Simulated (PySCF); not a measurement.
Job file and geometry (Å, from GFN2-xTB) of an NMR shielding run on SMILES C=[C]1[GeH2][CH2][C@@H](CCl)[C@H]1F, C6H10ClFGe, GIAO PBE0/pcSseg-1 NMR shielding, non-relativistic, gas phase (PySCF 2.14.0, density-fitted response routines); density fitting, a coarse starting grid and PySCF grid level 2 are the driver's defaults:

```
$ OMP_NUM_THREADS=1 python probes_run.py task.json out

{"job": {"kind": "nmr", "xc": "PBE0", "basis": "pcSseg-1"}, "charge": 0, "multiplicity": 1}
C     -2.148196     1.748144     0.445162
C     -1.395093     0.708968     0.136058
Ge    -1.524923    -1.196794     0.562812
C      0.432966    -1.418415     0.338737
C      0.953166     0.009440     0.130073
C      2.278694     0.038412    -0.615862
Cl     3.546642    -0.795056     0.319746
C     -0.114062     0.798644    -0.637743
F     -0.332038     0.147390    -1.849715
H     -3.059802     1.627725     1.007377
H     -1.893052     2.756038     0.149754
H     -2.346134    -1.964754    -0.427355
H     -2.083070    -1.451622     1.934228
H      0.642606    -2.015968    -0.548991
H      0.937361    -1.893092     1.177752
H      1.074065     0.504522     1.099187
H      2.196066    -0.474533    -1.574494
H      2.624572     1.061301    -0.771716
H      0.200428     1.818901    -0.882471
```

**Question.** Write the output of this run.

**Answer.** 
```
coarse grid: 74832 points
cycle   1  E = -2870.5080445158  dE =  4.393e-01  |g| = 9.991e-01  |ddm| = 4.147e+00
cycle   2  E = -2870.4586111501  dE =  4.943e-02  |g| = 1.110e+00  |ddm| = 1.261e+00
cycle   3  E = -2870.6066456567  dE = -1.480e-01  |g| = 1.307e-01  |ddm| = 7.931e-01
cycle   4  E = -2870.6088722138  dE = -2.227e-03  |g| = 5.972e-02  |ddm| = 1.199e-01
cycle   5  E = -2870.6093662358  dE = -4.940e-04  |g| = 8.240e-03  |ddm| = 4.716e-02
cycle   6  E = -2870.6093782387  dE = -1.200e-05  |g| = 3.445e-03  |ddm| = 1.035e-02
cycle   7  E = -2870.6093807044  dE = -2.466e-06  |g| = 1.318e-03  |ddm| = 4.024e-03
final grid: 157360 points
cycle   8  E = -2870.6093672902  dE =  8.048e-07  |g| = 2.318e-03  |ddm| = 4.281e-03
cycle   9  E = -2870.6093640529  dE =  3.237e-06  |g| = 4.258e-03  |ddm| = 5.707e-03
cycle  10  E = -2870.6093686443  dE = -4.591e-06  |g| = 1.653e-04  |ddm| = 3.695e-03
cycle  11  E = -2870.6093686491  dE = -4.821e-09  |g| = 3.287e-05  |ddm| = 1.649e-04
cycle  12  E = -2870.6093686493  dE = -1.678e-10  |g| = 5.893e-06  |ddm| = 2.981e-05
converged SCF energy = -2870.6093686493

GIAO shielding tensors (ppm)
atom      isotropic    diamagn.    paramagn.     s11        s22        s33       span
  0 C       53.122     251.258    -198.136    -59.646     63.184    155.828    215.474
  1 C       28.374     264.869    -236.495    -75.742     16.983    143.882    219.623
  2 Ge    1480.887    2752.903   -1272.016   1383.995   1461.013   1597.653    213.658
  3 C      173.309     248.630     -75.321    153.047    172.579    194.300     41.253
  4 C      134.356     249.169    -114.813    116.919    125.772    160.377     43.458
  5 C      131.830     243.499    -111.669    103.938    137.024    154.527     50.590
  6 Cl     876.952    1145.050    -268.098    729.949    821.454   1079.453    349.503
  7 C       82.826     244.596    -161.770     68.900     76.969    102.610     33.710
  8 F      375.027     477.551    -102.523    345.459    369.681    409.942     64.484
  9 H       25.780      29.365      -3.585     22.600     23.399     31.340      8.740
 10 H       25.279      30.625      -5.347     21.229     23.973     30.634      9.405
 11 H       27.227      28.257      -1.030     20.716     21.730     39.236     18.520
 12 H       27.417      28.610      -1.193     21.009     21.699     39.543     18.534
 13 H       30.644      30.292       0.352     25.430     29.722     36.779     11.348
 14 H       29.780      29.386       0.395     22.866     30.217     36.258     13.392
 15 H       29.994      32.471      -2.476     25.925     29.875     34.184      8.259
 16 H       28.058      28.785      -0.727     22.035     29.479     32.660     10.626
 17 H       27.805      28.625      -0.820     20.646     28.995     33.773     13.126
 18 H       27.048      33.231      -6.183     24.787     25.689     30.668      5.881
```

Relativistic effects, spin–orbit coupling among them, are left out; they matter for Ge and for the light atoms bonded to it.

Size and cost of the density-fitted run: 234 basis functions, 68 s wall time on 1 thread of an Arm Neoverse V2, shared host; peak memory 1 GiB.
